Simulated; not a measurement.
Task: Species: Md IV. Configuration: [Xe] 4f14 5d10 5f12 6s1 6p6 6f1 (not the ground configuration). All-electron calculation, scalar-relativistic Kohn-Sham, XLYP, spin-polarised, spherical densities, finite nucleus; open shells are filled with parallel spins first (spin-orbit coupling, left out, can overturn this in heavy ions); Fermi nuclear charge, rms radius 5.89 fm (estimated from 0.836 A^(1/3) + 0.57 fm). Program: a radial shooting solver on a logarithmic mesh with Libxc functionals. Some entries of the table are withheld. Estimate them.

| orbital | occ. | eigenvalue (eV) | <r> (bohr) |
|---|---|---|---|
| 1s up | 1 | -146270.4 | 0.01181 |
| 1s down | 1 | -146270.3 | 0.01181 |
| 2s up | 1 | -28414.82 | 0.04950 |
| 2s down | 1 | -28414.75 | 0.04950 |
| 2p up | 3 | -22741.61 | 0.04750 |
| 2p down | 3 | -22741.54 | 0.04750 |
| 3s up | 1 | -7410.296 | 0.1281 |
| 3s down | 1 | -7409.920 | 0.1281 |
| 3p up | 3 | -5868.166 | 0.1346 |
| 3p down | 3 | -5867.768 | 0.1346 |
| 3d up | 5 | -4718.091 | 0.1231 |
| 3d down | 5 | -4717.763 | 0.1231 |
| 4s up | 1 | -2014.222 | 0.2748 |
| 4s down | 1 | -2013.934 | 0.2748 |
| 4p up | 3 | -1512.486 | 0.3003 |
| 4p down | 3 | -1512.226 | 0.3003 |
| 4d up | 5 | -1074.284 | 0.3102 |
| 4d down | 5 | -1073.992 | 0.3102 |
| 4f up | 7 | -633.9804 | 0.2995 |
| 4f down | 7 | -633.5761 | 0.2995 |
| 5s up | 1 | -495.3327 | 0.5560 |
| 5s down | 1 | -494.2385 | 0.5556 |
| 5p up | 3 | -333.9043 | 0.6318 |
| 5p down | 3 | -332.5450 | 0.6312 |
| 5d up | 5 | -183.0898 | 0.7279 |
| 5d down | 5 | -181.4601 | 0.7268 |
| 6s up | 1 | -101.0437 | 1.202 |
| 6s down | 0 | -99.1554 | 1.206 |
| 6p up | 3 | -61.9740 | 1.488 |
| 6p down | 3 | -60.5527 | 1.501 |
| 5f up | 7 | -45.4888 | 1.007 |
| 5f down | 5 | -43.6793 | 1.012 |
| 6d up | 0 | -29.2950 | 2.136 |
| 7s up | 0 | -29.1506 | (1) |
| 7s down | 0 | -28.8566 | (2) |
| 6d down | 0 | -28.6533 | 2.166 |
| 6f up | 1 | -11.8198 | 4.294 |

Result: 
(1) 7s up <r> (bohr): 2.769
(2) 7s down <r> (bohr): 2.766

The calculation behind this took 0.51 s of wall time on one thread of Arm Neoverse N1. The host was shared, so the time is rough.
